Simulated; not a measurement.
Reactions of CH5GaOS, SMILES `C[O][GaH][SH]`.

Calculated with an electronic-structure code (gas phase, PBE0-D4/def2-TZVP geometries, no zero-point term in ΔE). CCSD(T)/CBS adds triple-zeta CCSD(T) − MP2 to the extrapolated MP2 energy (def2 sets, frozen cores). This one scheme is used for every species, atoms too. Functionals use def2-TZVPP. No spin–orbit coupling; open shells (•) take unrestricted orbitals. Spin–orbit coupling would lower the free atoms: a little for C, O, S; clearly for Ga. For Ga, Mg, Se, Ti outer-core shells are correlated without core-valence functions, so the limit isn't a true one: a few kJ/mol of doubt a bond, and 10 to 20 or more in all where bonds break to atoms. Scalar relativity is left out up to krypton. Each species was taken in one conformer, which may not be the lowest.

| reaction | CCSD(T)/CBS(def2) (kcal/mol) |
| --- | --- |
| `C[O][GaH][SH]` + `OCCCO` → `C[O][Ga]([OH])[SH]` + `CCCO` | -34.2 |
| `C[O][GaH][SH]` + `B[SiH](F)Cl` → `[SH][GaH][Cl]` + `B[SiH](F)OC` | -15.7 |
| `C[O][GaH][SH]` + `[CH3][Mg][N](C)C` → `C[O][GaH][CH3]` + `C[N](C)[Mg][SH]` | -10.6 |
| `C[O][GaH][SH]` + `C[O][Al]([OH])[F]` → `C[O][Al]([F])[O]C` + `[OH][GaH][SH]` | 1.9 |
| `C[O][GaH][SH]` + `[OH][Ti]([F])([Cl])[SeH]` → `[OH][GaH][SH]` + `C[O][Ti]([F])([Cl])[SeH]` | -6.7 |
| `C[O][GaH][SH]` → C• + Ga• + 5 H• + O• + S• | ? |
| `C[O][GaH][SH]` + CH₃OH → `C[O][GaH][O]C` + H₂S | 8.6 |
| `C[O][GaH][SH]` + `[AlH2]/[N]=C\S` → `C[O][Ga]([SH])[SH]` + `C=[N][AlH2]` | -23.0 |
| `C[O][GaH][SH]` + `CN[SiH2][SiH3]` → `[SiH3][GaH][SH]` + `CN[SiH2]OC` | ? |
| `C[O][GaH][SH]` + `C#C[SiH](Cl)Cl` → `C#[C][GaH][SH]` + `CO[SiH](Cl)Cl` | ? |

**Question.** Fill in the missing values. (An estimate is asked.)

**Answer.** The program gave: `C[O][GaH][SH]` → C• + Ga• + 5 H• + O• + S•: +709.2 kcal/mol; `C[O][GaH][SH]` + `CN[SiH2][SiH3]` → `[SiH3][GaH][SH]` + `CN[SiH2]OC`: -18.9 kcal/mol; `C[O][GaH][SH]` + `C#C[SiH](Cl)Cl` → `C#[C][GaH][SH]` + `CO[SiH](Cl)Cl`: -14.8 kcal/mol.

Largest T1 diagnostic: 0.023, for `[OH][Ti]([F])([Cl])[SeH]`.

Wall times of runs on species here (3 to 14 atoms): PBE0-D4/def2-TZVPP single point (27 runs), 0.25 to 8 s each on 2 to 4 threads, plus one NVIDIA H100 GPU for 2 of the runs; PBE0-D4/def2-TZVP relaxation (27 runs), 0.6 to 83 s each on 2 to 4 threads, plus one NVIDIA H100 GPU for 5 of the runs; CCSD(T)/def2-TZVPP single point (27 runs), 0.3 s to 7.4 min each on 2 to 4 threads, plus one NVIDIA H100 GPU for 7 of the runs; PBE0-D4/def2-TZVP vibrational analysis (22 runs), 2.9 s to 4.8 min each on 2 to 4 threads. They ran on various AMD EPYC, Arm Neoverse and Intel Xeon processors (where recorded). Some hosts and some GPUs were shared, and the program was a development build.
